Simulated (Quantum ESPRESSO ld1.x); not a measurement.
The numbers below are computed, except where a source is named.
One sound ld1.x (Quantum ESPRESSO 7.5) input for neutral plutonium gives E = -29556.463 hartree in 39 iterations:

```
 &input
    zed=94.0,
    iswitch=1,
    rel=1,
    dft='PZ',
    config='[Rn] 5f6 7s2',
    prefix='ld1',
    max_out_wfc=37,
    file_charge='ld1.rho',
 /
```

Changed or added lines, one case at a time, and what came of them:

- tr2=1e-30: usable despite the warning. The threshold lies below the rounding noise, so the cycle runs to its limit and warns, but the energy differs from the sound run by less than 1e-5 hartree.
- dft='HF': refused. The program stops in ld1_setup with "HF not implemented yet": ld1.x has no Hartree-Fock; KLI and OEP are its exact-exchange options.
- config='[Rn] 5f6 7s2 7s4': refused. The program stops in el_config with "wrong occupancy:4": an s shell holds at most 2 electrons.
- config='[Rn] 5f6 7s2 7p2': not converged. The string holds 96 electrons for Z = 94, so the species has charge -2 and is not the one meant. The extra electrons are not bound, and the cycle does not converge.
- rel=2 lsd=1: refused. The program stops in ld1_readin with "local spin density and spin-orbit not allowed": spin polarisation goes with rel = 0 or 1 alone.
- beta=0.005: not converged. So little new potential is mixed in that the limit of 200 iterations comes first; the energy is off by +0.003543 hartree.
